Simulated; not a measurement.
Species: Ra I. Configuration: [Rn] 7s2.

All-electron calculation, Dirac Kohn-Sham, Slater X-alpha with alpha = 0.807, spin-unpolarised, spherical densities, finite nucleus; Fermi nuclear charge, rms radius 5.7211 fm. Program: a radial shooting solver on a logarithmic mesh with Libxc functionals.

Energy parts (hartree):
| part | energy |
|---|---|
| total | -25105.0076 |
| kinetic | 30039.1635 |
| electron-nucleus | -64128.0581 |
| Hartree | 9493.1345 |
| exchange | -509.2475 |

Orbitals (lengths in bohr, moments of r in powers of bohr; r(90%) holds 90 % of the orbital's charge):
orbital  occ.  eigenvalue (hartree)      <r>  r(90%)      <r^2>   <1/r>
1s1/2       2             -3823.000  0.01457  0.0269  0.0002964   113.4
2s1/2       2             -703.1194  0.06042  0.0953   0.004392   28.44
2p1/2       2             -678.0917  0.04914  0.0828   0.003048   28.43
2p3/2       4             -564.6866  0.05883  0.0956   0.004216   21.67
3s1/2       2             -174.7331   0.1571   0.232    0.02838   10.40
3p1/2       2             -163.1556   0.1478   0.223    0.02556   10.32
3p3/2       4             -137.3066   0.1653   0.247    0.03174   8.538
3d3/2       4             -118.3354   0.1428   0.222    0.02393   8.445
3d5/2       6             -112.9595   0.1480   0.229    0.02559   8.069
4s1/2       2             -43.01251   0.3431   0.492     0.1330   4.451
4p1/2       2             -37.82482   0.3420   0.496     0.1332   4.347
4p3/2       4             -31.22103   0.3776   0.546     0.1620   3.730
4d3/2       4             -22.77409   0.3764   0.559     0.1634   3.548
4d5/2       6             -21.54260   0.3874   0.574     0.1728   3.416
4f5/2       6             -10.45451   0.3825   0.597     0.1724   3.130
4f7/2       8             -10.14618   0.3881   0.605     0.1774   3.081
5s1/2       2              -9.01128   0.7289    1.03     0.5943   1.940
5p1/2       2              -7.06378   0.7633    1.09     0.6549   1.828
5p3/2       4              -5.59776   0.8444    1.21     0.8011   1.601
5d3/2       4              -2.74974   0.9701    1.42      1.072   1.366
5d5/2       6              -2.53992    1.001    1.47      1.141   1.317
6s1/2       2              -1.31692    1.659    2.37      3.080  0.7949
6p1/2       2              -0.79350    1.888    2.73      4.018  0.6918
6p3/2       4              -0.57653    2.144    3.12      5.198  0.5993
7s1/2       2              -0.11879    4.623    6.77      24.16  0.2711

The highest occupied level is 7s1/2 at -3.232 eV. Summed over all electrons, <r^2> = 106.0 bohr^2, which gives a Langevin (diamagnetic) susceptibility term of -83.9 x 10^-6 cm^3/mol. The density falls to 0.001 e/bohr^3 at r = 5.45 bohr. For comparison, the ionisation energy in NIST's Atomic Spectra Database is 5.278 eV (measured). In exact Kohn-Sham theory the highest level is minus the ionisation energy, but local and semilocal functionals leave it too shallow, through self-interaction and a potential that decays too fast; potentials with the right tail come closer.

Time and hardware: the calculation behind this took 0.18 s (wall time) on one thread (processor not recorded).
